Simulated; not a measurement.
V4+, 19 electrons, occupied as [Ne] 3s2 3p5.75 3d1.25 (fractional occupations, a model configuration). All-electron calculation, non-relativistic Kohn-Sham, SOGGA, spin-polarised, spherical densities, point nucleus; open shells are filled with parallel spins first. Program: a radial shooting solver on a logarithmic mesh with Libxc functionals.

Local quantities along the radius. ELF = 1/(1 + alpha^2) is the electron localisation function; alpha = (tau - tau_W)/tau_unif compares the Pauli kinetic energy density with that of the uniform gas (summed over spins); 4 pi r^2 rho is in e/bohr; -r V(r) is the screened charge that the Kohn-Sham potential of spin up presents (atomic units).

| r (bohr) | ELF | alpha | 4 pi r^2 rho | -r V(r) |
|---|---|---|---|---|
| 0.003129 | 1.000 | 0.01434 | 0.8701 | 22.78 |
| 0.0035 | 1.000 | 0.01467 | 1.070 | 22.75 |
| 0.003946 | 1.000 | 0.01508 | 1.333 | 22.72 |
| 0.004449 | 1.000 | 0.01556 | 1.655 | 22.68 |
| 0.005016 | 1.000 | 0.01611 | 2.050 | 22.64 |
| 0.005656 | 1.000 | 0.01677 | 2.531 | 22.59 |
| 0.006377 | 1.000 | 0.01753 | 3.113 | 22.53 |
| 0.007132 | 1.000 | 0.01838 | 3.761 | 22.47 |
| 0.008042 | 1.000 | 0.01945 | 4.586 | 22.40 |
| 0.009067 | 1.000 | 0.02073 | 5.562 | 22.32 |
| 0.01022 | 1.000 | 0.02228 | 6.705 | 22.24 |
| 0.01153 | 0.999 | 0.02418 | 8.029 | 22.14 |
| 0.013 | 0.999 | 0.02651 | 9.542 | 22.02 |
| 0.01454 | 0.999 | 0.02920 | 11.13 | 21.91 |
| 0.01639 | 0.999 | 0.03280 | 12.99 | 21.77 |
| 0.01848 | 0.999 | 0.03741 | 15.02 | 21.61 |
| 0.02083 | 0.998 | 0.04339 | 17.15 | 21.44 |
| 0.02349 | 0.997 | 0.05128 | 19.32 | 21.25 |
| 0.02649 | 0.996 | 0.06189 | 21.44 | 21.03 |
| 0.02986 | 0.994 | 0.07647 | 23.41 | 20.80 |
| 0.0334 | 0.991 | 0.09532 | 25.00 | 20.56 |
| 0.03766 | 0.985 | 0.1240 | 26.30 | 20.28 |
| 0.04246 | 0.973 | 0.1660 | 27.09 | 19.97 |
| 0.04788 | 0.950 | 0.2287 | 27.27 | 19.64 |
| 0.05398 | 0.905 | 0.3237 | 26.84 | 19.27 |
| 0.06086 | 0.821 | 0.4672 | 25.84 | 18.88 |
| 0.06808 | 0.695 | 0.6618 | 24.55 | 18.49 |
| 0.07676 | 0.529 | 0.9442 | 23.03 | 18.04 |
| 0.08654 | 0.381 | 1.275 | 21.69 | 17.55 |
| 0.09758 | 0.292 | 1.556 | 20.86 | 17.03 |
| 0.11 | 0.270 | 1.646 | 20.83 | 16.49 |
| 0.124 | 0.310 | 1.492 | 21.73 | 15.93 |
| 0.1387 | 0.403 | 1.217 | 23.34 | 15.40 |
| 0.1564 | 0.542 | 0.9192 | 25.56 | 14.80 |
| 0.1764 | 0.676 | 0.6921 | 27.77 | 14.18 |
| 0.1989 | 0.771 | 0.5451 | 29.31 | 13.55 |
| 0.2242 | 0.824 | 0.4626 | 29.56 | 12.89 |
| 0.2528 | 0.843 | 0.4321 | 28.17 | 12.24 |
| 0.2828 | 0.830 | 0.4531 | 25.40 | 11.63 |
| 0.3188 | 0.763 | 0.5573 | 21.29 | 10.98 |
| 0.3595 | 0.593 | 0.8293 | 16.77 | 10.33 |
| 0.4053 | 0.332 | 1.418 | 12.75 | 9.690 |
| 0.457 | 0.163 | 2.270 | 9.977 | 9.047 |
| 0.5152 | 0.132 | 2.561 | 8.782 | 8.442 |
| 0.5809 | 0.227 | 1.846 | 8.972 | 7.951 |
| 0.6498 | 0.452 | 1.101 | 9.843 | 7.479 |
| 0.7326 | 0.694 | 0.6644 | 10.77 | 6.981 |
| 0.826 | 0.810 | 0.4850 | 11.03 | 6.517 |
| 0.9314 | 0.845 | 0.4285 | 10.32 | 6.092 |
| 1.05 | 0.839 | 0.4384 | 8.740 | 5.718 |
| 1.184 | 0.798 | 0.5030 | 6.663 | 5.398 |
| 1.324 | 0.719 | 0.6257 | 4.693 | 5.144 |
| 1.493 | 0.571 | 0.8668 | 2.895 | 4.906 |
| 1.684 | 0.365 | 1.319 | 1.594 | 4.704 |
| 1.898 | 0.172 | 2.194 | 0.7824 | 4.557 |
| 2.14 | 0.060 | 3.955 | 0.3421 | 4.485 |
| 2.413 | 0.017 | 7.622 | 0.1328 | 4.447 |
| 2.699 | 0.005 | 14.74 | 0.04921 | 4.367 |
| 3.043 | 0.001 | 31.21 | 0.01503 | 4.271 |
| 3.431 | 0.000 | 69.62 | 0.004009 | 4.189 |
| 3.869 | 0.000 | 168.0 | 0.0009173 | 4.123 |

On this mesh the ELF has minima near r = 0.11, 0.52 bohr, which separate the shells, and maxima near 0.25 (0.84), 0.93 (0.84).

Cost: the calculation behind this took 0.17 s of wall time on one thread of Arm Neoverse N1. The host was shared with other jobs.
